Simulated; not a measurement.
Spin states of Sn(OH)3 ([OH][Sn]([OH])[OH]). Each multiplicity (2, 4) was relaxed separately from this start (or a copy with other small noise):

```xyz
7

Sn     0.2997     0.6266     0.4254
O      1.6162    -0.0947    -1.0969
H      2.2147    -0.8264    -0.8794
O     -0.1336    -1.0467     1.6377
H     -1.0793    -1.1362     1.8749
O     -1.5043     1.0797    -0.5311
H     -1.4134     1.3978    -1.4306
```

Charge 0. Energies are electronic, without zero-point terms. Only these multiplicities were tried. The multiplicity alone is fixed; the spatial state is the one that the search reached.

### Question
What spin state does PBE0/def2-TZVP with def2 ECPs (unrestricted) prefer here?

### Answer
Doublet < quartet. The doublet lies lowest; the quartet follows 95.1 kcal/mol above it.

| state | ΔE (kcal/mol) | <S²> | point group | bonding | Hessian |
|---|---|---|---|---|---|
| doublet | 0.0 | 0.76 | C3 | same bonds, pyramidal, angles summing to 318° | minimum |
| quartet | 95.1 | 3.77 | C1 | same bonds, nearly planar at Sn, a strongly distorted T with two O atoms drawn close together | minimum |

- doublet: distances Sn1–O2 1.972 Å, Sn1–O4 1.972 Å, Sn1–O6 1.972 Å; angles at Sn1 106, 106, 106°.
- quartet: distances Sn1–O2 2.114 Å, Sn1–O4 2.029 Å, Sn1–O6 2.214 Å; angles at Sn1 61, 102, 162°.

Spin–orbit coupling is left out, which matters for heavy atoms.
quartet: On the way the run lingered on a plateau 10.9 kcal/mol above its end.
